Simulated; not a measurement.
C₂H₅, charge +1, singlet, at a GFN2-xTB geometry (a state made from the parent by changing its charge); HF/STO-3G.

Here is a job for the program.
Input:
```yaml
crystal:
  periodic: [false, false, false]
  atoms:
    - {symbol: C, position_ang: [0.73149949, -0.11379721, -0.00501534]}
    - {symbol: C, position_ang: [-0.63067040, 0.14198877, -0.00022929]}
    - {symbol: H, position_ang: [1.47429024, 0.67438726, -0.10389260]}
    - {symbol: H, position_ang: [1.12056285, -1.12450943, 0.09092181]}
    - {symbol: H, position_ang: [-1.11179911, -0.36768008, 0.86634101]}
    - {symbol: H, position_ang: [-0.93972155, 1.18105279, -0.10094890]}
    - {symbol: H, position_ang: [-1.14830696, -0.53239995, -0.72095357]}
basis:
  gaussian:
    orbitals: STO-3G
    fitting: {mean_field: def2-universal-JKFIT}
hamiltonian:
  xc: hf
total_charge: 1
```

What the program printed (banner, timings and long lists left out):

```
Functional definition: HF
240 factors; integrals over basis functions are off by at most 3.8e-3 eV
mean field evaluation 1: about -2105.5255 eV, gradient 1.3e1 eV
mean field evaluation 2: about -2105.9958 eV, gradient 3.1e0 eV
mean field evaluation 4: about -2106.0418 eV, gradient 2.2e-1 eV
mean field -2106.04217145 eV, -77.3956222743 hartree, gradient 8.5e-6 eV, S^2 0.000000; 0 other end points of the search recorded, 0 dependent functions left out
reference -2106.04217145 eV, -77.3956222743 hartree; 8, 8 occupied and 7, 7 virtual orbitals, 240 factors
Total energy: -2106.04217145 eV, -77.3956222743 hartree
```
